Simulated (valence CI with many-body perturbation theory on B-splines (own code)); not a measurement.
Values are calculated unless marked as measured or tabulated.
**Sr17+: what the settings do**

Method: relativistic CI+MBPT: three valence electrons over a frozen Dirac-Fock core [Ar], a basis of 6 s, 6 p, 5 d, 5 f, 1 g functions for each j, with the one-electron correlation potential Σ1, the two-electron term Σ2, the three-electron term Σ3, Breit, model QED; selected CI, second order for the rest, scaled by the run's own slope (own B-spline code, finite nucleus).

No measured levels were compared; by estimate terms of the open shell hold to 2 to 4 % of their energy, and close levels can change places. Only levels of the ground parity were solved; by the run's estimate the other parity begins above the list, which can be wrong where configurations are misplaced.

The reference run has the lowest level 3d³ ⁴F_3/2 and an ionisation energy of 665.807 eV. Its largest variational space holds 2198 state functions.

Names give the largest LS component (configuration and term), which can be under half, so a name can repeat, a term be missing and a line seem to break the LS rules; names also repeat where a configuration has a term twice. Letters in brackets count levels of one name in rising energy.

Changed runs:
A. factor on the speed of light 1 → 10; QED terms on → off
B. size limit of the variational space 10000 → 6000
C. size limit of the variational space 10000 → 3000; Breit term on → off; QED terms on → off
D. closed core [Ar] → [Ar] 3d1 (bad on purpose)

Excitation energies of the reference run in cm⁻¹, and shifts in cm⁻¹:

```tsv
Level	Reference	A	B	C
3d³ ⁴F_5/2	8559	-8495	0	+649
3d³ ⁴F_7/2	17677	-17525	0	+1438
3d³ ⁴F_9/2	26379	-26114	0	+2202
3d³ ⁴P_3/2	48172	-6097	0	+193
3d³ ⁴P_1/2	50778	-8742	0	+562
3d³ ²G_7/2	59573	-13060	-0.1	+1346
3d³ ²G_9/2	62915	-16299	0	+1675
3d³ ⁴P_5/2	63544	-21401	-0.1	+1236
3d³ ²D_3/2 [a]	73334		0	+904
3d³ ²P_1/2	78316	-18180	0	+1190
3d³ ²H_11/2	85420	-21687	0	+2564
3d³ ²H_9/2	87849	-24197	0	+2372
Ionisation energy (eV)	665.807	+1.805	0	+0.149
```

A blank means that the level has no clear partner in that run.

Run D: It gave no result: the perturbation theory needs a core of closed shells. The program said: "the core must hold closed shells only".

Cost: 3 of the runs behind this took 10 to 11 s of wall time each, on one thread of Intel Xeon 6975P-C (Granite Rapids). The hosts were shared with other jobs, which can slow a run.
